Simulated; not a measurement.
Values are calculated unless marked as measured or tabulated.
Np+, configuration [Rn] 5f4 6d1 7p1 (not the ground configuration).

Level of theory: scalar-relativistic Kohn-Sham, SCAN, spin-polarised, spherical densities, finite nucleus; open shells are filled with parallel spins first (spin-orbit coupling, left out, can overturn this in heavy ions); meta-GGA in the generalised Kohn-Sham scheme; Fermi nuclear charge, rms radius 5.7436 fm (a radial shooting solver on a logarithmic mesh with Libxc functionals).

Energy parts (hartree):
part                       energy
total                 -28752.3469
kinetic                33923.5730
electron-nucleus      -72850.8339
Hartree                10657.3780
exchange-correlation    -482.4640

Orbitals (lengths in bohr, moments of r in powers of bohr; <r^-3> diverges for s and p1/2; r(max) is where P^2 peaks):
orbital  occ.  eigenvalue (hartree)       <r^4>    r(max)      <r>  <r^-3>
1s up       1             -4379.063   1.852e-07  0.007970  0.01344       -
1s down     1             -4379.062   1.852e-07  0.007970  0.01344       -
2s up       1             -823.8250  0.00002518   0.04748  0.05637       -
2s down     1             -823.8237  0.00002518   0.04748  0.05637       -
2p up       3             -682.1659  0.00002318   0.04070  0.05268   49770
2p down     3             -682.1646  0.00002318   0.04070  0.05268   49770
3s up       1             -209.5938   0.0008863    0.1344   0.1454       -
3s down     1             -209.5807   0.0008862    0.1344   0.1454       -
3p up       3             -170.2090    0.001067    0.1374   0.1499   12130
3p down     3             -170.1941    0.001067    0.1374   0.1499   12130
3d up       5             -136.4141   0.0008275    0.1126   0.1366    1332
3d down     5             -136.4009   0.0008274    0.1126   0.1366    1332
4s up       1             -54.30704     0.01779    0.2994   0.3146       -
4s down     1             -54.29548     0.01779    0.2994   0.3146       -
4p up       3             -41.39740     0.02479    0.3201   0.3390    3208
4p down     3             -41.38659     0.02479    0.3202   0.3390    3207
4d up       5             -28.51191     0.03119    0.3233   0.3519   322.4
4d down     5             -28.49872     0.03117    0.3233   0.3518   322.4
4f up       7             -14.97744     0.03550    0.2808   0.3475   72.21
4f down     7             -14.95718     0.03540    0.2808   0.3474   72.22
5s up       1             -12.40168      0.3192    0.6212   0.6542       -
5s down     1             -12.36145      0.3187    0.6210   0.6537       -
5p up       3              -8.40582      0.5242    0.6909   0.7356   760.1
5p down     3              -8.35132      0.5238    0.6895   0.7347   763.7
5d up       5              -4.20204       1.069    0.7779   0.8615   62.87
5d down     5              -4.12247       1.077    0.7755   0.8605   63.40
6s up       1              -2.14212       7.673     1.316    1.438       -
6s down     1              -2.09552       8.015     1.321    1.453       -
6p up       3              -1.18925       18.82     1.575    1.777   120.7
6p down     3              -1.13744       18.46     1.575    1.773   121.4
5f up       4              -0.46467       12.24     1.025    1.381   6.259
6d up       1              -0.35289       144.6     2.227    2.802   4.854
7p up       1              -0.23604       969.1     4.348    4.823   13.86

The highest occupied level is 7p up at -6.423 eV. The density falls to 0.001 e/bohr^3 at r = 5.01 bohr. The spin density at the nucleus is 14.94 e/bohr^3 (1s 0.02, 2s -1.99, 3s -10.67, 4s 9.91, 5s -20.20, 6s 37.86).

Empty levels of this run are not shown, since the potential may be unsettled where no density lies.

The run behind this took 0.47 s of wall time on one thread (processor not recorded).
